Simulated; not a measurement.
`[F][Ge]([SH])([Cl])[Cl]` + `N=C=O` → `O=C=[N][Ge]([F])([Cl])[Cl]` + H₂S  (ligand exchange at a Ge–S bond)

Isolated molecules relaxed with PBE0-D4/def2-TZVP; ΔE leaves out vibrations. CBS: MP2 limit from def2 TZ/QZ plus the TZ coupled-cluster correction, frozen cores. This one scheme is used for every species. DFT in def2-TZVPP. HSE06 is defined as in plane-wave codes. For Ge outer-core shells are correlated without core-valence functions, which leaves a few kJ/mol of doubt a bond. Scalar relativity is left out up to krypton. One conformer a species, not always the lowest.

```csv
level,ΔE (kcal/mol)
PBE,5.2
revPBE,5.1
HSE06,3.5
MP2/CBS(def2),1.9
```

**Question.** What does CCSD(T)/CBS give? (An estimate is asked.)

**Answer.** The calculation gave: +1.5 kcal/mol. The listed levels differ from it by 3.7, 3.6, 2.0, 0.4 kcal/mol.

Largest T1 diagnostic among the species: 0.018.

From r2SCAN to r2SCAN0 (25 % exact exchange), in def2-TZVPP and without D4, ΔE moves by −1.0 kcal/mol. At CCSD(T), def2-SVP lies −2.8 kcal/mol from the extrapolated value and def2-TZVPP −1.6 kcal/mol. In def2-TZVPP, CCSD(T) changes the Hartree–Fock value by +2.6 kcal/mol (the triples alone add +0.6 kcal/mol) and MP2 changes it by +3.0 kcal/mol.

CCSD(T)/CBS has its own doubt, a few kJ/mol and more with outer-core shells, so smaller differences from it don't rank the levels.

Wall times of runs on species here (3 to 7 atoms): CCSD(T)/def2-SVP single point (4 runs), 0.15 to 8.5 s each on 2 to 4 threads, plus one NVIDIA H100 GPU for one of the runs; PBE0-D4/def2-TZVP relaxation (4 runs), 0.6 to 51 s each on 2 to 4 threads, plus one NVIDIA H100 GPU for one of the runs. They ran on AMD EPYC 7R13 or Arm Neoverse V1 (where recorded). Some hosts and some GPUs were shared, and the program was a development build.
